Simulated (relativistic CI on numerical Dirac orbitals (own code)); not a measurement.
Forbidden transitions in Fm44+

Method of calculation: Dirac-Coulomb-Breit CI, separate exchange-only KLI orbitals for each configuration, model QED, unscaled Slater integrals (own radial code, finite nucleus).

Configuration list (outside the closed core [Ar] 3d10): 4s2 4p6 4d10 4f10, 4s2 4p6 4d9 4f11, 4s2 4p6 4d10 4f9 5s, 4s2 4p6 4d8 4f12, 4s2 4p6 4d10 4f8 5s2, 4s2 4p5 4d10 4f11, 4s2 4p6 4d10 4f9 5p, 4s2 4p6 4d10 4f8 5s 5p, 4s2 4p6 4d9 4f10 5s, 4s2 4p4 4d10 4f12, 4s 4p6 4d10 4f11, 4s2 4p5 4d9 4f12, 4p6 4d10 4f12, 4s 4p6 4d9 4f12, 4p6 4d10 4f11 5s, 4p6 4d10 4f11 5p. Levels of other configurations are missing.

```
λ vac (Å)                       Lower                        Upper  Type   A (s⁻¹)        gf  Branching (%)
   422.14  4s2 4p6 4d10 4f10 5I_8 [1]  4s2 4p6 4d10 4f10 3I_7 [19]    M1  1.02e+04  4.11e-06           57.9
   456.83  4s2 4p6 4d10 4f10 5I_8 [1]  4s2 4p6 4d10 4f10 3L_9 [16]    M1  1.05e+04  6.25e-06           97.3
   460.09  4s2 4p6 4d10 4f10 3H_6 [4]  4s2 4p6 4d10 4f10 1K_7 [30]    M1  6.84e+03  3.26e-06           50.9
   464.13  4s2 4p6 4d10 4f10 3F_4 [5]  4s2 4p6 4d10 4f10 1G_4 [33]    M1  3.90e+04  1.13e-05           76.6
   467.60  4s2 4p6 4d10 4f10 3G_5 [2]  4s2 4p6 4d10 4f10 3G_5 [24]    M1  2.28e+04  8.24e-06           63.9
   521.41  4s2 4p6 4d10 4f10 3H_6 [4]  4s2 4p6 4d10 4f10 3I_6 [27]    M1  4.28e+04  2.27e-05           95.3
   546.63  4s2 4p6 4d10 4f10 5I_8 [1]   4s2 4p6 4d10 4f10 5I_8 [9]    M1  8.16e+04  6.22e-05           99.8
   578.13  4s2 4p6 4d10 4f10 3H_6 [4]  4s2 4p6 4d10 4f10 1I_6 [23]    M1  7.40e+03  4.82e-06           52.6
   594.22  4s2 4p6 4d10 4f10 3F_4 [6]  4s2 4p6 4d10 4f10 3H_4 [26]    M1  1.85e+04  8.83e-06           71.9
   614.79  4s2 4p6 4d10 4f10 3F_4 [6]  4s2 4p6 4d10 4f10 5D_3 [25]    M1  4.26e+04  1.69e-05           62.0
   618.08  4s2 4p6 4d10 4f10 1D_2 [8]  4s2 4p6 4d10 4f10 3F_2 [32]    M1  3.58e+04  1.03e-05           82.7
   628.10  4s2 4p6 4d10 4f10 1D_2 [8]  4s2 4p6 4d10 4f10 5D_1 [31]    M1  6.47e+04  1.15e-05           85.1
   642.56  4s2 4p6 4d10 4f10 3D_2 [3]  4s2 4p6 4d10 4f10 5S_2 [15]    M1  6.53e+04  2.02e-05           95.7
   645.66  4s2 4p6 4d10 4f10 3G_5 [2]  4s2 4p6 4d10 4f10 5G_6 [12]    M1  2.16e+04  1.76e-05           57.4
   653.88  4s2 4p6 4d10 4f10 3D_2 [3]  4s2 4p6 4d10 4f10 3D_1 [14]    M1  8.09e+04  1.55e-05           98.4
   656.56  4s2 4p6 4d10 4f10 3D_2 [3]  4s2 4p6 4d10 4f10 5F_3 [13]    M1  4.00e+04  1.81e-05           68.3
   664.32  4s2 4p6 4d10 4f10 5I_8 [1]   4s2 4p6 4d10 4f10 5I_7 [7]    M1  1.19e+05  1.18e-04           98.7
   665.48  4s2 4p6 4d10 4f10 3G_5 [2]  4s2 4p6 4d10 4f10 3G_4 [11]    M1  9.47e+04  5.66e-05           92.9
   676.97  4s2 4p6 4d10 4f10 3H_6 [4]  4s2 4p6 4d10 4f10 3I_7 [19]    M1  4.57e+03  4.71e-06           25.8
   681.26  4s2 4p6 4d10 4f10 3G_5 [2]  4s2 4p6 4d10 4f10 5F_5 [10]    M1  4.40e+04  3.37e-05           62.2
   700.03  4s2 4p6 4d10 4f10 3F_4 [5]  4s2 4p6 4d10 4f10 3F_3 [20]    M1  5.47e+04  2.81e-05           65.6
   700.18  4s2 4p6 4d10 4f10 3H_6 [4]  4s2 4p6 4d10 4f10 5G_5 [18]    M1  4.86e+04  3.93e-05           66.3
   738.65  4s2 4p6 4d10 4f10 3F_4 [6]  4s2 4p6 4d10 4f10 5D_4 [22]    M1  4.34e+04  3.19e-05           85.5
   739.72  4s2 4p6 4d10 4f10 3F_4 [6]  4s2 4p6 4d10 4f10 3F_3 [20]    M1  2.09e+04  1.20e-05           25.1
   776.77  4s2 4p6 4d10 4f10 3F_4 [5]  4s2 4p6 4d10 4f10 5G_5 [18]    M1  1.35e+04  1.34e-05           18.4
   818.08  4s2 4p6 4d10 4f10 1D_2 [8]  4s2 4p6 4d10 4f10 5D_3 [25]    M1  1.41e+04  9.93e-06           20.6
   825.95  4s2 4p6 4d10 4f10 3F_4 [6]  4s2 4p6 4d10 4f10 5G_5 [18]    M1  8.19e+03  9.22e-06           11.2
   835.83  4s2 4p6 4d10 4f10 3H_6 [4]  4s2 4p6 4d10 4f10 5G_6 [12]    M1  1.25e+04  1.71e-05           33.3
   896.47  4s2 4p6 4d10 4f10 3H_6 [4]  4s2 4p6 4d10 4f10 5F_5 [10]    M1  2.08e+04  2.76e-05           29.4
   899.88  4s2 4p6 4d10 4f10 3F_4 [5]  4s2 4p6 4d10 4f10 5F_3 [13]    M1  1.79e+04  1.52e-05           30.5
```

Terms are leading LS components. Brackets give the number of a level in order of energy, since labels repeat. The list gives strong lines, with weight on those to low levels, among the lowest 400 of 9825 levels, so that lines to higher ones, which can be the strongest, are missing. Levels whose partners in the same complex of configurations lie outside the list can be far off, and so can their lines. Rates are taken at the computed energies, electric ones in the length gauge.

At this charge energies of transitions that change n are usually good to better than 1 %, and those within a shell (Δn = 0) to a few per cent.

LS names give the leading component of a level, which can be under half, so a name can repeat, a term be missing and a line seem to break the LS rules.

Time and hardware: the run behind this took 21 s of wall time on one thread (processor not recorded).
